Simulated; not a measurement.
Someone proposes this structure and relaxes it. C2H11NSi2 (intended: SMILES C[C@@H]([SiH3])N[SiH3]), positions of C1 and N4 exchanged.

```xyz
16

C      0.9026     0.1350     0.7089
C     -0.3136    -0.4621     0.1355
Si    -1.2992     0.7749    -0.9062
N     -1.1932    -0.9838     1.2693
Si     2.2591     0.1953    -0.4771
H     -1.5029    -0.1524     1.9388
H     -2.0999    -1.4789     0.8602
H     -0.6301    -1.7309     1.8683
H     -0.0579    -1.3328    -0.5091
H     -1.6358     1.9485    -0.0869
H     -0.5116     1.1979    -2.0725
H     -2.5384     0.1375    -1.3755
H      0.7078     1.1093     1.0363
H      1.9458     1.1433    -1.5558
H      3.4808     0.6426     0.2076
H      2.4865    -1.1434    -1.0419
```
Charge 0, spin multiplicity 1.

Method: PBE/def2-TZVP, restricted.

After 64 energy evaluations the energy has fallen by 244.9 kJ/mol and it ends as a complex of C2H8Si2 + H3N (closest contact N4···H12 3.1 Å), SMILES N.[SiH3]/C=C/[SiH3]. Against the start: No longer counted as bonds: C2–N4 (1.53 → 3.51 Å). The end point (C1): minimum of the loosely bound pieces.

Final geometry:
```xyz
16

C      0.9921     0.5339    -0.2274
C      0.0273     0.1433    -1.0837
Si    -1.7658     0.6997    -1.0201
N     -1.5898    -0.8808     1.8642
Si     2.7840     0.0102    -0.3542
H     -1.5430    -0.4080     2.7695
H     -2.3233    -1.5887     1.9421
H     -0.7068    -1.3836     1.7505
H      0.3102    -0.5249    -1.9101
H     -1.9907     1.6633     0.0956
H     -2.0528     1.4026    -2.3179
H     -2.7072    -0.4587    -0.9526
H      0.7111     1.2036     0.5975
H      3.6848     1.1974    -0.5070
H      3.2163    -0.7135     0.8861
H      2.9537    -0.8957    -1.5326
```

Another start of this set ends 90.7 kJ/mol lower at this level (the intended structure, SMILES C[C@@H]([SiH3])N[SiH3]; C1). Distances between the pieces and their soft modes are only loosely converged. Bonds are judged by distance (1.2 times the sum of covalent radii, 1.32 for bridging hydrogen, 1.5 where pieces are held stiffly; atoms across a flat four-ring of two O, N, S or halogen bridges, and doubly bridged s-block atoms, are not joined).
